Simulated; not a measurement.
Breaking the Ga1–H6 bond in GaGeH5 (SMILES [GaH2][GeH3]) (multiplicity 1 held, fragments rigid). Energies count from the point at 1.575 Å.
Geometry at that point (charge 0, multiplicity 1):
```xyz
7

Ga    -1.230    -0.078    -0.292
Ge     1.157     0.070     0.274
H      1.982    -1.143    -0.200
H      1.787     1.329    -0.362
H      1.359     0.200     1.799
H     -2.217     1.045     0.203
H     -1.801    -1.270    -1.146
```

R- and RO- levels are restricted; in cc, def2 and unpolarised 6-31G sets they are followed outwards from rest. U- levels take the lowest unrestricted solution at each point, which mixes spins at long bonds. Active spaces are followed from a long bond inwards. Levels need not reach the same state.

Frozen-core correlation. Filled d and f shells under p-block atoms count as core.

Run with an electronic-structure code. Each number belongs to the level named beside it.

```tsv
level	energy at R = 5.038 Å (kcal/mol)
U-MP2/cc-pVDZ	___
U-SCS-MP2/cc-pVDZ	77.59
U-CCSD/cc-pVDZ	77.93
R-CCSD(T)/cc-pVDZ	68.91
U-CCSD(T)/cc-pVDZ	78.00
R-CCSDT/cc-pVDZ	78.51
CASSCF(2,2)/cc-pVDZ	___
FIC-MRCISD on CASSCF(2,2)/cc-pVDZ	77.90
FIC-MRCISD+Q on CASSCF(2,2)/cc-pVDZ	78.32
```

The R-CCSD(T) value, well below the other coupled-cluster and the MRCI values, is a failure of perturbative triples on a closed-shell reference at this long bond, not the bond's true energy.

### Question
What belongs in the gaps?

### Answer

- U-MP2/cc-pVDZ, energy at R = 5.038 Å (kcal/mol): 75.22
- CASSCF(2,2)/cc-pVDZ, energy at R = 5.038 Å (kcal/mol): 72.31

Doubts at one or more of the structures used: a spin-contaminated determinant (U-MP2/cc-pVDZ, U-SCS-MP2/cc-pVDZ, U-CCSD/cc-pVDZ, U-CCSD(T)/cc-pVDZ); other coupled-cluster roots lie near (R-CCSD(T)/cc-pVDZ, R-CCSDT/cc-pVDZ); T1 above 0.05 (R-CCSD(T)/cc-pVDZ, R-CCSDT/cc-pVDZ); a restricted determinant that unrestricted orbitals would lower (R-CCSD(T)/cc-pVDZ, R-CCSDT/cc-pVDZ).
